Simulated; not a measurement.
Q: Ra, configuration [Rn] 6d1 7p1 (not the ground configuration). All-electron calculation, Dirac Kohn-Sham, PBE, spin-unpolarised, spherical densities, finite nucleus; open shells fill j = l - 1/2 first; Fermi nuclear charge, rms radius 5.7211 fm. Program: a radial shooting solver on a logarithmic mesh with Libxc functionals. Some entries of the table are withheld. Estimate them.

orbital,occ.,eigenvalue (Ry),<1/r> (bohr^-1),r(max) (bohr)
1s1/2,2,-7636.542,113.4,0.008784
2s1/2,2,-1402.117,28.42,0.05190
2p1/2,2,(1),28.39,0.03743
2p3/2,4,(2),21.65,0.04586
3s1/2,2,-347.7546,10.38,0.1462
3p1/2,2,-324.3411,10.30,0.1357
3p3/2,4,-272.8979,8.523,0.1525
3d3/2,4,-234.8338,(3),0.1177
3d5/2,6,-224.1643,(4),0.1223
4s1/2,2,-85.31057,4.438,0.3265
4p1/2,2,-74.86752,4.331,0.3229
4p3/2,4,-61.77219,3.719,0.3561
4d3/2,4,-44.86403,3.533,0.3450
4d5/2,6,-42.43102,3.402,0.3548
4f5/2,6,-20.30132,3.112,0.3059
4f7/2,8,-19.69642,3.062,0.3103
5s1/2,2,-17.74399,1.926,0.6901
5p1/2,2,-13.85561,1.813,0.7143
5p3/2,4,-10.98442,1.589,0.7868
5d3/2,4,-5.32719,1.352,0.8678
5d5/2,6,-4.91934,1.304,0.8930
6s1/2,2,-2.57663,0.7830,1.522
6p1/2,2,-1.55197,0.6785,(5)
6p3/2,4,-1.14087,0.5886,(6)
6d3/2,1,-0.13355,0.3171,2.900
7p1/2,1,-0.12063,0.1929,5.459
6d5/2,0,-0.11608,0.2960,3.071
7p3/2,0,-0.09491,0.1706,6.145

A: 
(1) 2p1/2 eigenvalue (Ry): -1351.047
(2) 2p3/2 eigenvalue (Ry): -1125.042
(3) 3d3/2 <1/r> (bohr^-1): 8.426
(4) 3d5/2 <1/r> (bohr^-1): 8.052
(5) 6p1/2 r(max) (bohr): 1.691
(6) 6p3/2 r(max) (bohr): 1.900

Cost: the calculation behind this needed 0.15 s (wall time) on one thread (processor not recorded).
